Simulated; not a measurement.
Computed with PBE-D3(BJ)/def2-SVP. Isolated molecules, 0 K electronic values unless said otherwise. One relaxed conformer stands for a flexible species; it need not be the lowest.  In the def2 sets, heavy atoms carry core potentials.

Reference species: football cage [(HSn)11(benzylSn)O14(OH)6]2+, six-coordinate site (charge +2, multiplicity 1).

```yaml
vertical electron affinity (Delta-SCF): 6.70 eV
HOMO: -10.36 eV
LUMO: -8.13 eV
HOMO–LUMO gap: 2.23 eV
```

Changed species: football cage [(HSn)11(isopropylSn)O14(OH)6]2+, six-coordinate site (Y = isopropyl; the reference has Y = benzyl).

Q: Predict the effect on the vertical electron affinity (Delta-SCF), HOMO, LUMO and HOMO–LUMO gap.

A: the vertical electron affinity (Delta-SCF) increases by 0.05 eV, to 6.75 eV; the HOMO drops by 0.93 eV, to -11.29 eV; the LUMO decreases by 0.06 eV, to -8.19 eV; the HOMO–LUMO gap goes up by 0.87 eV, to 3.10 eV.
